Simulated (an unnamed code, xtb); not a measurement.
**C2H5ClSi+: which of two structures lies lower**

Structure X: the doublet with the links of `C[CH][SiH+]Cl`. Structure Y: a doublet given by its coordinates. Both are isolated ions in the gas phase, relaxed with PBE0-D3(BJ)/def2-SVP; the shapes shown needn't be the lowest conformers.

X (Å):

| atom | x (Å) | y (Å) | z (Å) |
| --- | --- | --- | --- |
| C | 0.9426 | -0.4041 | 2.5352 |
| C | 0.6179 | 0.9709 | 2.1455 |
| Cl | 0.4032 | 0.3092 | -1.0460 |
| Si | 0.3117 | 1.5741 | 0.4831 |
| H | 0.2009 | -0.7598 | 3.2783 |
| H | 0.9988 | -1.1179 | 1.7038 |
| H | 1.9002 | -0.4109 | 3.0937 |
| H | 0.5503 | 1.7265 | 2.9434 |
| H | -0.0097 | 2.9800 | 0.1811 |

Y (Å):

```
atom   x (Å)    y (Å)    z (Å)
   C  2.8315  -0.2368   0.5184
   C  1.6285  -0.1657  -0.2687
  Cl  1.1354  -2.9664   1.5485
  Si  1.2826  -0.9797   1.5027
   H  3.5611  -1.0363   0.3327
   H  3.1950   0.6532   1.0509
   H  0.6440  -0.1723   2.5532
   H  1.0710   0.7788  -0.3389
   H  1.4424  -0.9112  -1.0534
```

Close contacts (Å): C1–C2 1.44, C1–Si4 1.98, C2–Si4 1.98, Cl3–Si4 1.99, C1–H5 1.10, C1–H6 1.10, C2–H8 1.10, C2–H9 1.10, Si4–H7 1.47.

Energies in hartree; the thermal terms are from PBE0-D3(BJ)/def2-SVP harmonic frequencies (ideal gas, rigid rotor, one conformer each, 298.15 K, 1 atm) and include the zero-point energy:

|  | X | Y |
| --- | --- | --- |
| E, CCSD(T)/def2-SVP | −827.057482 | −827.055548 |
| E, MP2/def2-SVP | −826.989009 | −826.989585 |
| E, MP2/def2-TZVPP | −827.470167 | −827.475269 |
| zero-point energy | 0.062529 | 0.062701 |
| H(298 K) − E | 0.069408 | 0.069324 |
| G(298 K) − E | 0.032022 | 0.032880 |

Task: Correct the CCSD(T) difference for the basis set by the MP2 change, then work out ΔE, ΔE₀, ΔH and ΔG for X → Y in kcal/mol (1 Eh = 627.51 kcal/mol) and the equilibrium ratio [Y]/[X].

Result: 1. Differences Y − X: CCSD(T) +0.001934, MP2 in the small set −0.000576, MP2 in the large set −0.005102 Eh.
2. ΔE = +0.001934 + (−0.005102 − (−0.000576)) = −0.002592 Eh = −1.63 kcal/mol.
3. ΔE₀ = ΔE + ΔZPE = −0.002592 + (+0.000172) Eh = −1.52 kcal/mol.
4. ΔH = ΔE + (−0.000084) Eh = −1.68 kcal/mol.
5. ΔG = ΔE + (+0.000858) Eh = −1.09 kcal/mol, so ΔS = (ΔH − ΔG)/T = −8.3 J/(mol K).
6. kT = 0.9442 mEh, so K = [Y]/[X] = exp(−ΔG/kT) = exp(+1.84) ≈ 6.3.

The sums favour Y, but ΔE leans on the basis-set step (CCSD(T) alone has the other sign or is under 1 kcal/mol), so the order isn't settled. An error of 1 kcal/mol in ΔG would change K by a factor of 5.4. GFN2-xTB, HF/STO-3G, r2SCAN-D4/def2-SVP, HF/def2-SVP, CCSD(T)/def2-SVP gave ΔE the other sign. Mirror images and further conformers aren't counted.

Other levels gave ΔE = +9.4 (GFN2-xTB); +14.0 (HF/STO-3G, GFN2-xTB geometries); +1.7 (r2SCAN-D4/def2-SVP, GFN2-xTB geometries); −0.6 (PBE0-D3(BJ)/def2-SVP); +8.7 (HF/def2-SVP); −0.4 (MP2/def2-SVP); +1.2 (CCSD(T)/def2-SVP) kcal/mol. Open shells are spin-unrestricted. The correlated steps freeze 12 core orbitals. Programs: unnamed code, xtb 6.7.1.

Wall time of the runs with 9 atoms in the input: unnamed code (12 runs), 0.14 to 73 s each. They ran on 2 threads of Intel Xeon 6975P-C (Granite Rapids). The hosts were shared, and the unnamed code was a development build.
